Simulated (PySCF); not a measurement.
Species: C4H9NO2.
Geometry (PBE0-D3(BJ)/def2-SVP, Å), atoms numbered from 1 in this order:
```
atom  x, y, z in Å
C1     2.1036    0.7512    0.2088
N2     0.7212    0.4061    0.0328
C3     0.0651   -0.4333    0.8680
O4     0.5546   -0.9712    1.8415
C5    -1.3802   -0.6987    0.4538
O6    -1.9020    0.2399   -0.4421
C7    -2.3745    1.4038    0.1790
H8     2.4437    0.2794    1.1405
H9     2.2436    1.8411    0.2891
H10    2.7284    0.3791   -0.6200
H11    0.1932    0.7504   -0.7608
H12   -1.9792   -0.7827    1.3784
H13   -1.4048   -1.6824   -0.0426
H14   -1.5801    1.9276    0.7438
H15   -3.2043    1.1818    0.8756
H16   -2.7474    2.0744   -0.6074
```

Computed with PySCF at PBE0/def2-SVPD, non-relativistic, on one gas-phase PBE0-D3(BJ)/def2-SVP geometry that isn't relaxed in the solvent. The solvent is an IEF-PCM continuum (van der Waals radii × 1.2). Only the electrostatic response of the medium enters.

Gas phase at PBE0/def2-SVPD: HOMO -7.17 eV, LUMO 0.42 eV, dipole 3.29 D.

**Question.** What does the continuum do to the energy, the frontier levels and the dipole at PBE0/def2-SVPD in cyclohexane and dimethylsulfoxide?

**Answer.** 
```csv
solvent,ε,E(solvent) − E(gas) (kcal/mol),polarisation term (kcal/mol),distortion of the solute (kcal/mol),HOMO (eV),LUMO (eV),dipole (D)
cyclohexane,2.017,-3.32,-3.57,0.25,-7.23,0.49,3.70
dimethylsulfoxide,46.83,-8.40,-10.12,1.72,-7.33,0.47,4.41
```

Polarisation term: ½ Σ q·V over the induced surface charges. Distortion: the rise of the solute's own energy as its density leaves the gas-phase optimum. The atom shares or the degeneracy of the LUMO differ from the gas phase in cyclohexane and dimethylsulfoxide, so that column needn't follow one orbital. From cyclohexane to dimethylsulfoxide the lowering changes by a factor 2.53, Onsager's factor (ε − 1)/(2ε + 1) by 2.40 and ε itself by 23.2.

**Question.** Which radius a makes the point-dipole formula ΔE = −[(ε − 1)/(2ε + 1)]·μ²/a³ give the value in dimethylsulfoxide, with the gas-phase dipole?

**Answer.** μ = 1.294 au and |ΔE| = 0.01338 Eh give a = 2.08 Å; the farthest nucleus lies 3.22 Å from the centroid of the nuclei, so such a sphere wouldn't even hold the nuclei. The formula assumes a rigid point dipole at the centre of a sphere.

**Question.** Give the dipole vector in the frame of the coordinates (D, pointing from negative to positive charge), gas and dimethylsulfoxide.

**Answer.** Gas (-0.77, 2.42, -2.09), solvent (-0.95, 3.23, -2.85). Its length changes by +34 % and its direction by 1°.

**Question.** How does the static polarisability (PBE0/def2-SVPD, frozen core, with the continuum's full static response) change?

**Answer.** 
| medium | isotropic (au) | principal values (au) | ⟨r²⟩ of the electrons (bohr²) |
| --- | --- | --- | --- |
| gas | 66.6 | 54.8, 69.7, 75.3 | 882.0 |
| cyclohexane | 73.7 | 60.7, 77.5, 83.0 | 882.0 |
| dimethylsulfoxide | 87.4 | 73.9, 89.8, 98.7 | 882.0 |

The isotropic value in dimethylsulfoxide is 1.31 times the gas-phase one; no cavity-field correction is applied. ⟨r²⟩ is taken about the centre of nuclear charge.

Timing: 3 timed runs behind this (TDDFT PBE0/def2-SVPD; inputs of 16 atoms) took 41 to 53 s of wall time each, on one thread (processor not recorded).
